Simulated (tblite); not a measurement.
Species: C4H9FOSi.
SMILES with atom numbers: `[F:1][CH2:2][Si@@H:3]1[CH2:4][CH2:5][CH2:6][O:7]1` (hydrogens: H8, H9 on C2; H10 on Si3; H11, H12 on C4; H13, H14 on C5; H15, H16 on C6)

Cartesian coordinates in Å at the GFN2-xTB level; atoms count from 1:
```xyz
16
C4H9FOSi angstrom
F      3.3360   -0.2173    0.6538
C      2.3687   -0.4028   -0.3135
Si     0.8203    0.6275    0.1199
C     -0.5312   -0.1880    1.1942
C     -1.6038   -0.5162    0.1513
C     -1.4712    0.5129   -0.9721
O     -0.1022    0.7280   -1.2273
H      2.1899   -1.4798   -0.3614
H      2.8137   -0.0826   -1.2573
H      1.2140    1.9494    0.6069
H     -0.2369   -1.0767    1.7467
H     -0.9178    0.5263    1.9202
H     -2.6107   -0.5036    0.5678
H     -1.4144   -1.5065   -0.2656
H     -1.9265    1.4631   -0.6742
H     -1.9356    0.1752   -1.9010
```

Method: GFN2-xTB as coded in tblite; computed harmonic values from a numerical Hessian at the method's own geometry, unscaled. Against measured fundamentals such values can be off by several per cent, at times by over 20. Modes of hydrogen on silicon can be 10 to 20 % off. One conformer, not necessarily the lowest.

Harmonic wavenumbers (cm⁻¹): 44.5, 83.2, 124.9, 211.9, 229.4, 272.1, 447.9, 553.2, 605.3, 660.8, 666.7, 743.1, 776.8, 793.9, 823.1, 887.0, 944.3, 992.1, 1036.4, 1053.4, 1096.6, 1150.0, 1164.6, 1196.6, 1219.7, 1259.5, 1274.5, 1310.3, 1324.4, 1439.2, 1473.8, 1485.0, 1492.9, 2277.2, 2921.6, 2955.0, 2967.9, 2971.0, 2983.0, 2996.9, 3001.5, 3025.7.

A = 4760, B = 1301, C = 1151 MHz; mass 120.041 u (most abundant isotopes); point group C1, symmetry number 1.

**Question.** What is the zero-point energy?

**Answer.** ½Σν̃ = 27468 cm⁻¹ = 78.54 kcal/mol.

**Question.** What is S at 400 K and 1 bar for an ideal gas of classical rigid rotors and harmonic oscillators?

**Answer.** Translation 41.75, rotation 29.08, vibration 29.80: S = 100.6 cal/(mol K).

**Question.** And Cp and H(400 K) − H(0)?

**Answer.** Cp = 40.13 cal/(mol K), of which vibrations give 32.18 (their classical limit is 42 R = 83.5); H(400 K) − H(0) = 9.39 kcal/mol without the zero-point energy, 6.22 from vibrations.

**Question.** Which modes carry the vibrational entropy at 400 K?

**Answer.** 44.5 cm⁻¹: 5.63; 83.2 cm⁻¹: 4.39; 124.9 cm⁻¹: 3.59; 211.9 cm⁻¹: 2.57; 229.4 cm⁻¹: 2.42; 272.1 cm⁻¹: 2.11 cal/(mol K); the other 36 give 9.07 together.

**Question.** What must be added to the electronic energy to get the Gibbs energy at 400 K and 1 bar?

**Answer.** ZPE + [H(400 K) − H(0)] − T·S = 78.54 + 9.39 − 40.25 = 47.68 kcal/mol.

Hindered rotation and anharmonicity are outside this model. Other conformers, if any are populated, would add a mixing term that is left out. The structure is chiral; the term R ln 2 for an equal mix with its mirror image is left out.

The GFN2-xTB harmonic vibrations run behind this (16 atoms in its input) took 0.86 s of wall time on one thread of AMD EPYC 7R43. The host was shared with other jobs, which can slow a run.
